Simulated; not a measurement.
All-electron atom: the argon ion Ar+ in [Ne] 3s2 3p4.75 4p0.25 (fractional occupations, a model configuration). Method: scalar-relativistic Kohn-Sham, XLYP, spin-polarised, spherical densities, point nucleus; open shells are filled with parallel spins first; computed with a radial shooting solver on a logarithmic mesh with Libxc functionals.

Unscreened Slater integrals over Kohn-Sham orbitals (cm^-1). They are taken over the spin-up orbitals.

integral    value
F0(4p,4p)   37776
F2(4p,4p)   19974
F0(4p,3p)   49302
F2(4p,3p)  9449.5
G0(4p,3p)  2567.6
G2(4p,3p)  2960.0
F0(4p,3s)   49790
G1(4p,3s)  3364.7
F0(4p,2p)   53069
F2(4p,2p)  2781.4
G0(4p,2p)  1029.6
G2(4p,2p)  1066.4
F0(3p,3p)  130140
F2(3p,3p)   65201
F0(3p,3s)  137440
G1(3p,3s)   90895
F0(3p,2p)  178100
F2(3p,2p)   31122
G0(3p,2p)   12348
G2(3p,2p)   12466
F0(3s,3s)  146040
F0(3s,2p)  194600
G1(3s,2p)   14871
F0(2p,2p)  534340
F2(2p,2p)  248480

Derived for the open shells (J is the average intra-shell exchange parameter used in DFT+U). 3p: J = F2/5 = 13040 cm^-1. 4p: J = F2/5 = 3995 cm^-1.

Run time: the calculation behind this took 0.09 s of wall time on one thread (processor not recorded).
